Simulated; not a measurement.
The mean radii <r> (bohr) of the occupied orbitals of an atom or ion are listed with their occupations. Method: Dirac Kohn-Sham, BLYP, spin-unpolarised, spherical densities, finite nucleus; Fermi nuclear charge, rms radius of each element as measured or else 0.836 A^(1/3) + 0.57 fm; computed with a radial shooting solver on a logarithmic mesh with Libxc functionals.

orbital  occ.      <r>
1s1/2       2  0.01505
2s1/2       2  0.06252
2p1/2       2  0.05101
2p3/2       4  0.06043
3s1/2       2   0.1624
3p1/2       2   0.1531
3p3/2       4   0.1702
3d3/2       4   0.1473
3d5/2       6   0.1524
4s1/2       2   0.3550
4p1/2       2   0.3544
4p3/2       4   0.3887
4d3/2       4   0.3880
4d5/2       6   0.3984
4f5/2       6   0.3925
4f7/2       8   0.3975
5s1/2       2   0.7172
5p1/2       2   0.7402
5p3/2       1   0.7957

Name the element and its charge. Open shells, if any, fill j = l - 1/2 first.

Answer. Z = 86, radon, charge +21: Rn21+ in [Kr] 4d10 4f14 5s2 5p3. The 1s radius gives Z: for a bare nucleus <r> = (2 gamma + 1)/(2Z) with gamma = sqrt(1 - (Z/c)^2), 0.01487 bohr for Z = 86, and screening makes it slightly larger (0.01505 here). The occupations add up to 65, and the charge is Z minus that.

The calculation behind this needed 0.13 s of wall time on one thread (processor not recorded).
